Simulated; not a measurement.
A set of 12 reactions (group exchange), with CCSD(T)/CBS values in kJ/mol:

```csv
reaction,ΔE
`C[O][Ga]([Br])[O][SiH3]` + `BN(C)[SiH3]` → `CN([SiH3])B[SiH3]` + `C[O][Ga]([OH])[Br]`,118.6
`BC[SiH](C)Cl` + `NCCN` → `C[SiH](Cl)CN` + `BCCN`,41.6
`CB[SiH](C)F` + `FC(Cl)Cl` → `CBCl` + `C[Si@H](F)[C@@H](F)Cl`,-185.3
`ClC[CH2][InH2]` + `[CH3][Sb]([NH2])[SiH3]` → `[NH2][Sb]([SiH3])[InH2]` + `CCCCl`,-80.1
`BCC(F)Cl` + BH₃ → `BB` + `CC(F)Cl`,0.5
`CNBCN` + `F[CH](F)[AlH2]` → `CN[BH][AlH2]` + `NCC(F)F`,-6.1
`CB[CH](F)[AlH2]` + `O[SiH3]` → `O[SiH2][AlH2]` + `CBCF`,16.4
`O/C(F)=C\Br` + BH₃ → `B/C=C(/O)F` + HBr,-117.7
`[OH][GeH3]` + `FCC[SiH3]` → `[OH][GeH2][CH2][SiH3]` + `CF`,-38.8
`CC(=O)[O][Ge]([F])([F])[F]` + `CC(=O)F` → `[F][Ge]([F])([F])[F]` + `CC(=O)OC(C)=O`,11.0
`[OH][Ga]([Cl])[O][SiH3]` + `FC(F)(F)Br` → `[OH][Ga]([Br])[O][SiH3]` + `FC(F)(F)Cl`,-15.2
`OBNCS` + `[AlH3]` → `O[BH][AlH2]` + `NCS`,161.1
```

Gas-phase electronic energies from the program, PBE0-D4/def2-TZVP geometries. CCSD(T)/CBS is the MP2 limit (def2-TZVPP, def2-QZVPP) plus CCSD(T) − MP2 in def2-TZVPP, frozen cores. This one scheme is used for every species. Double bonds are as drawn, so ΔE can hold a change between cis and trans. Functionals use def2-TZVPP. B3LYP here is the variant with VWN-RPA as its local correlation; programs differ in this. def2 core potentials past Kr. For Br, Ga, Ge, In, Sb outer-core shells are correlated without core-valence functions, which leaves a few kJ/mol of doubt a bond. Scalar relativity is left out up to krypton. One conformer a species, not always the lowest. Close contacts that the SMILES don't draw, and that count in the energies: In···Cl 2.94 Å in `ClC[CH2][InH2]`; Al···F 1.96 Å in `F[CH](F)[AlH2]`; Ge···O 2.15 Å in `CC(=O)[O][Ge]([F])([F])[F]`.

(1) Give the mean, mean absolute and largest difference (level minus CCSD(T)/CBS, kJ/mol) for: PBE-D4, r2SCAN-D4, PBE0-D4, B3LYP-D4, ωB97X-V, r2SCAN, PBE0, B3LYP, HF/def2-TZVPP, MP2/def2-TZVPP, CCSD/def2-TZVPP, CCSD(T)/def2-TZVPP, MP2/def2-QZVPP, SCS-MP2/def2-QZVPP. (Estimate.)

The largest T1 diagnostic in the set is 0.015, for `CC(=O)OC(C)=O` (customary mark 0.02).

CCSD(T)/CBS is a level of theory with its own doubt, and the functionals carry their triple-zeta basis error, so these figures describe this set and don't rank the functionals.

## Answers

(1) The program gave:
```tsv
level	mean	mean absolute	largest
PBE-D4	-2.1	8.0	-26.5
r2SCAN-D4	0.4	5.8	-12.7
PBE0-D4	-2.9	6.1	-16.0
B3LYP-D4	-0.4	3.9	-8.5
ωB97X-V	0.1	3.4	-8.9
r2SCAN	0.2	5.7	-13.1
PBE0	-3.5	7.3	-14.5
B3LYP	-1.6	5.9	-15.7
HF/def2-TZVPP	-4.2	12.7	-51.7
MP2/def2-TZVPP	2.4	4.4	10.8
CCSD/def2-TZVPP	-0.7	3.1	-10.7
CCSD(T)/def2-TZVPP	0.6	1.7	5.3
MP2/def2-QZVPP	2.2	4.6	10.0
SCS-MP2/def2-QZVPP	1.9	3.9	13.3
```

Wall times of runs on species here (2 to 15 atoms): PBE-D4/def2-TZVPP single point (47 runs), 0.4 to 13 s each on 2 to 4 threads, plus one NVIDIA H100 GPU for 4 of the runs; r2SCAN-D4/def2-TZVPP single point (47 runs), 0.75 to 20 s each on 2 to 4 threads, plus one NVIDIA H100 GPU for 4 of the runs; MP2/def2-QZVPP single point (40 runs), 3.2 to 68 s each on 2 to 4 threads, plus one NVIDIA H100 GPU for 7 of the runs; PBE0-D4/def2-TZVP vibrational analysis (32 runs), 3.5 s to 9.2 min each on 2 to 4 threads, plus one NVIDIA H100 GPU for 5 of the runs. They ran on various AMD EPYC, Arm Neoverse and Intel Xeon processors (where recorded). Some hosts and some GPUs were shared, and the program was a development build.
